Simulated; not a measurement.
Reactions of C3H6S (`CCC=S`).

Program: an electronic-structure code. Geometries: PBE0-D4/def2-TZVP. ΔE: electronic, gas phase. CCSD(T)/CBS is the MP2 limit (def2-TZVPP, def2-QZVPP) plus CCSD(T) − MP2 in def2-TZVPP, frozen cores. This one scheme is used for every species. For Se outer-core shells are correlated without core-valence functions, which leaves a few kJ/mol of doubt a bond. Scalar relativity is left out up to krypton. One conformer a species, not always the lowest.

(1) Order these by ΔE at CCSD(T)/CBS, lowest first. (Estimate.)
A. `CCC=S` + `BO` → `CCBO` + `C=S`
B. `CCC=S` + `[SiH3]N[SiH2]Cl` → `C[SiH2]N[SiH2]Cl` + `CC=S`
C. `CCC=S` + `C=C(C)C` → `CCC=C(C)C` + `C=S`
D. `CCC=S` + H₂ → `C=S` + `CC`
E. `CCC=S` + `C[SeH]` → `C[Se]CC=S` + CH₄

Largest T1 diagnostic: 0.016, for `C=S`.

Results:

(1) B (-48.2 kJ/mol), D (-33.7 kJ/mol), E (-22.9 kJ/mol), A (-13.0 kJ/mol), C (+22.5 kJ/mol).

Wall-clock times of runs on species here: PBE0-D4/def2-TZVP vibrational analysis (12 runs), 0.15 s to 4.1 min each. They ran on 2 to 4 threads of AMD EPYC 7B13 or Arm Neoverse V1 (where recorded). Some shared hosts; development build.
